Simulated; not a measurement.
A set of 12 reactions (ligand exchange), with CCSD(T)/CBS values in kJ/mol:

```tsv
reaction	ΔE
`[SiH3][N]([SiH3])[GeH3]` + `OC(F)(F)F` → `FC(F)(F)[O][GeH3]` + `[SiH3]N[SiH3]`	-17.3
`C=C=C(F)N[SiH3]` + `[NH2][In]([OH])[SH]` → `[NH2][In]([SH])[O][SiH3]` + `C=C=C(N)F`	-57.3
`BB(C)C` + `CO[SiH2]N` → `BN[SiH2]OC` + `CBC`	-146.9
`[F][InH][GeH3]` + `NBS` → `NB[S][GeH3]` + `[F][InH2]`	13.8
`N=C(S)N[SiH2]O` + `N[SiH](O)F` → `O[SiH2]N[SiH](O)F` + `N=C(N)S`	-14.8
`[PH2][SnH2][SH]` + CH₃SH → `CSP` + `[SH][SnH3]`	34.8
`[Cl][Ge][Cl]` + CH₃OH → `C[O][Ge][Cl]` + HCl	19.9
`C[S][GeH3]` + `NB(O)F` → `OB(F)[NH][GeH3]` + CH₃SH	29.1
`CC1[SiH2]N1[SiH3]` + `[OH][GaH2]` → `[SiH3][O][GaH2]` + `CC1N[SiH2]1`	-32.3
`O[SiH2]/C=C\[SiH2]O` + `CC(O)=S` → `CC(=S)O[SiH2]O` + `C=C[SiH2]O`	-68.4
`CSB(N)F` + NH₃ → `NB(N)F` + CH₃SH	-28.2
`C[O][GeH]([F])[Cl]` + NH₃ → `[NH2][GeH]([F])[Cl]` + CH₃OH	17.5
```

Computed with an electronic-structure code on PBE0-D4/def2-TZVP structures; ΔE is electronic, products minus reactants. CCSD(T)/CBS is the MP2 limit (def2-TZVPP, def2-QZVPP) plus CCSD(T) − MP2 in def2-TZVPP, frozen cores. This one scheme is used for every species. DFT in def2-TZVPP. B3LYP here is the variant with VWN-RPA as its local correlation; programs differ in this. def2 core potentials past Kr. For Ga, Ge, In, Sn outer-core shells are correlated without core-valence functions, which leaves a few kJ/mol of doubt a bond. Scalar relativity is left out up to krypton. Each species was taken in one conformer, which may not be the lowest.

**Question.** Give the mean, mean absolute and largest difference (level minus CCSD(T)/CBS, kJ/mol) for: PBE-D4, r2SCAN-D4, PBE0-D4, B3LYP-D4, ωB97M-V, B2PLYP, PBE, r2SCAN, MP2/def2-TZVPP, SCS-MP2/def2-TZVPP, CCSD/def2-TZVPP, HF/def2-QZVPP, MP2/def2-QZVPP, MP2/CBS(def2). (Estimate.)

**Answer.** The calculation gave: 
```
             level  mean  mean absolute  largest
            PBE-D4   4.7            6.2     20.1
         r2SCAN-D4   0.8            3.6      8.5
           PBE0-D4   2.8            4.4     13.6
          B3LYP-D4  -0.2            2.5     -7.7
           ωB97M-V  -1.4            2.7     -6.3
            B2PLYP  -2.4            2.6    -10.0
               PBE   3.4            6.4     17.7
            r2SCAN   0.4            3.7      8.0
    MP2/def2-TZVPP  -1.1            2.7     -7.5
SCS-MP2/def2-TZVPP  -3.3            3.7     -7.6
   CCSD/def2-TZVPP  -2.7            2.8     -5.8
     HF/def2-QZVPP  -9.1           11.2    -22.0
    MP2/def2-QZVPP  -0.3            2.1     -5.7
     MP2/CBS(def2)   0.6            1.9     -4.3
```

The largest T1 diagnostic in the set is 0.017, for `CC(O)=S` (customary mark 0.02).

CCSD(T)/CBS is a level of theory with its own doubt, and the functionals carry their triple-zeta basis error, so these figures describe this set and don't rank the functionals.

Wall-clock times of runs on species here (2 to 14 atoms): PBE-D4/def2-TZVPP single point (44 runs), 0.25 to 17 s each on 2 to 4 threads, plus one NVIDIA H100 GPU for 4 of the runs; B3LYP-D4/def2-TZVPP single point (44 runs), 0.25 to 33 s each on 2 to 4 threads, plus one NVIDIA H100 GPU for 4 of the runs; B97M-V/def2-TZVPP single point (34 runs), 0.7 to 28 s each on 2 to 4 threads; CCSD(T)/def2-QZVPP single point (11 runs), 0.95 to 87 s each on 2 to 4 threads, plus one NVIDIA H100 GPU for 5 of the runs; PBE0-D4/def2-TZVP relaxation (43 runs), 0.65 s to 2.6 min each on 2 to 4 threads, plus one NVIDIA H100 GPU for 6 of the runs; PBE0-D4/def2-TZVP vibrational analysis (33 runs), 1.5 s to 4.4 min each on 2 to 4 threads. They ran on various AMD EPYC, Arm Neoverse and Intel Xeon processors (where recorded). Some hosts and some GPUs were shared with other jobs. The program was a development build.
